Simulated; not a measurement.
Molecule: C3H3 (charge -1, triplet). SMILES: [CH]1[CH][CH-]1
Coordinates optimised at B3LYP-D3(BJ)/def2-TZVP:
```
C
H 1 1.0949
C 1 1.4513 2 131.32
H 3 1.0980 1 127.22 2 -119.92
C 1 1.4513 2 131.32 3 83.74
H 5 1.0980 1 127.22 2 119.92
```
Charge -1, spin multiplicity 3.

Quantity: vertical singlet-triplet gap (E(singlet) - E(triplet); the singlet is one closed-shell determinant, which may describe it poorly; each state is the SCF solution reached for its spin; for the singlet the Hartree-Fock reference is unstable and T1 is 0.022), in kcal/mol. Correlated levels leave the core frozen; radicals and triplets are spin-unrestricted; no spin-orbit term is included. Non-relativistic. Anions need diffuse functions: plain sets have none, and the def2-D sets add few, on some elements no p functions. 

| level | program | vertical singlet-triplet gap (kcal/mol) |
|---|---|---|
| HF/aug-cc-pVDZ | unnamed code | 46.4 |
| RI-HF/aug-cc-pVTZ | unnamed code | 46.1 |
| PBE0/def2-TZVPD | unnamed code | 30.8 |
| CAM-B3LYP/def2-TZVPD | unnamed code | 30.1 |
| RI-MP2/aug-cc-pVTZ | unnamed code | 16.3 |
| SCS-MP2/aug-cc-pVDZ | unnamed code | 16.6 |
